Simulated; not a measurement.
Values are calculated unless marked as measured or tabulated.
Correlation energies from several functionals, in hartree. Species: Po+ [Hg] 6p3; Al2+ [Ne] 3s1; Ag [Kr] 4d10 5s1; Pb4+ [Xe] 4f14 5d10. Level of theory: non-relativistic Kohn-Sham, PBE, spin-polarised, spherical densities, point nucleus (a radial shooting solver on a logarithmic mesh with Libxc functionals). Every spin shell is full or empty, so the densities are truly spherical. Functionals are evaluated on that one density, not self-consistently.

functional      Po+      Al2+       Ag     Pb4+
PW92        -8.6982  -0.87709  -4.4414  -8.3682
VWN5        -8.7337  -0.88160  -4.4611  -8.4024
PZ          -8.7045  -0.87394  -4.4389  -8.3754
Chachiyo    -8.6036  -0.86134  -4.3811  -8.2801
PBEsol      -5.7401  -0.46412  -2.8002  -5.5060
P86         -5.7647  -0.44106  -2.8016  -5.5260
PW91        -5.5039  -0.43426  -2.6706  -5.2879
AM05        -8.2058  -0.79096  -4.1330  -7.8958
OP (B88)    -4.4149  -0.43152  -2.2945  -4.2623
revTPSS     -5.1690  -0.40361  -2.5046  -4.9620
B95         -6.3715  -0.46239  -2.9952  -6.1382

Run times: 4 timed runs behind this took 0.17 to 0.44 s of wall time each, on one thread (processor not recorded).
